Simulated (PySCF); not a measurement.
Choosing a molecule for a target property.

Each SMILES stands for a single optimised conformer of the isolated species, non-relativistic unless stated; the electronic structure was computed with PySCF and density fitting.

The conformers computed, where there is a choice (atom-mapped SMILES and torsion angles):
- `[CH3:1][CH:2]([CH3:3])[SiH2:4][SiH2:5][SiH2:6][SiH3:7]`: C1–C2–Si4–Si5 -173°, C2–Si4–Si5–Si6 31°, Si4–Si5–Si6–Si7 59°
- `[CH2:1]=[C:2]1[O:3][C:4]([CH3:5])=[C:6]1[C:7]([F:8])([F:9])[F:10]`: C4–C6–C7–F8 116°
- `[CH2:1]=[C:2]=[CH:3][c:4]1[cH:5][cH:6][cH:7][cH:8][cH:9]1`: C2–C3–C4–C5 180°
- `[CH3:1][CH2:2][CH2:3][CH2:4][C@H:5]([CH3:6])[F:7]`: C1–C2–C3–C4 180°, C2–C3–C4–C5 180°, C3–C4–C5–C6 -178°
- `[CH2:1]=[C:2]([C:3]#[C:4][CH3:5])[O:6][C:7]([F:8])([F:9])[F:10]`: C1–C2–O6–C7 -179°, C2–O6–C7–F8 180°
- `[CH2:1]=[CH:2][CH2:3][N:4]([CH3:5])[N:6]([CH3:7])[CH3:8]`: C1–C2–C3–N4 -129°, C2–C3–N4–C5 71°, C3–N4–N6–C7 -48°
- `[CH3:1][P@@:2](=[O:3])([OH:4])[c:5]1[cH:6][cH:7][c:8]([Cl:9])[cH:10][cH:11]1`: C1–P2–C5–C6 115°, H–O4–P2–C1 -138°
- `[F:1][C:2]([F:3])([F:4])[CH2:5][c:6]1[cH:7][cH:8][o:9][cH:10]1`: F1–C2–C5–C6 61°, C2–C5–C6–C7 87°

Task: Wanted: dipole moment above 2.6 D (PBE0/pcSseg-1) and HOMO energy above -7.2 eV (PBE0/pcSseg-1), at GFN2-xTB geometries. Which candidate meets both?
A. `CC(C)[SiH2][SiH2][SiH2][SiH3]`
B. `c1ccc(C=C=C)cc1`
C. `C=C1OC(C)=C1C(F)(F)F`
D. `CC#CC(OC(F)(F)F)=C`
E. `F[C@@H](C)CCCC`
F. `C=CCN(C)N(C)C`

Result: D. Computed values:
```csv
species,dipole moment,HOMO energy
c1ccc(C=C=C)cc1,0.20 D,-6.50 eV
CC(C)[SiH2][SiH2][SiH2][SiH3],0.65 D,-7.94 eV
C=CCN(C)N(C)C,0.93 D,-6.12 eV
F[C@@H](C)CCCC,1.78 D,-8.71 eV
C=C1OC(C)=C1C(F)(F)F,2.17 D,-7.27 eV
CC#CC(OC(F)(F)F)=C,3.08 D,-7.16 eV
```

Task: Wanted: HOMO–LUMO gap below 6.7 eV (PBE0/pcSseg-1) and smallest rotational constant below 0.8 GHz (GFN2-xTB), at GFN2-xTB geometries. Which candidate meets both?
A. `CCCC[C@H](C)F`
B. `FC(F)(F)CC1=COC=C1`
C. `C[P@@](=O)(O)c1ccc(Cl)cc1`
D. `CC(C)[SiH2][SiH2][SiH2][SiH3]`
E. `C=C1OC(C)=C1C(F)(F)F`

Result: C. Computed values:
| species | HOMO–LUMO gap | smallest rotational constant |
| --- | --- | --- |
| C=C1OC(C)=C1C(F)(F)F | 5.93 eV | 0.818 GHz |
| C[P@@](=O)(O)c1ccc(Cl)cc1 | 6.37 eV | 0.363 GHz |
| FC(F)(F)CC1=COC=C1 | 6.94 eV | 0.753 GHz |
| CC(C)[SiH2][SiH2][SiH2][SiH3] | 7.45 eV | 0.538 GHz |
| CCCC[C@H](C)F | 10.23 eV | 0.927 GHz |

Timing: 8 timed runs behind this (PBE0/pcSseg-1 NMR shielding; inputs of 15 to 23 atoms) took 23 s to 2.5 min of wall time each (median 41 s), on one thread of various AMD EPYC and Arm Neoverse processors (where recorded). Some hosts were shared, so the times are rough.
